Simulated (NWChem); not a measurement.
|  | SMILES | formula | geometry optimised at |
|---|---|---|---|
| A | [CH3][Sc]([OH])[OH] | CH5O2Sc | PBE0/def2-SVP |
| B | [OH][SnH3] | SnH4O | PBE-D3(BJ)/def2-SVP |
| C | [SeH][Be][Br] | BeHSeBr | PBE0/def2-SVP |
| D | [CH3][Cd][F] | CH3CdF | PBE0/def2-SVP |

Rank by vertical ionisation energy (ΔSCF), lowest first, as NWChem gives it at M06-2X/def2-SVP; def2 core potentials past Kr. Flexible species stand in one conformer each, which need not be the lowest.

A (8.84 eV), C (9.76 eV), B (10.63 eV), D (12.01 eV)
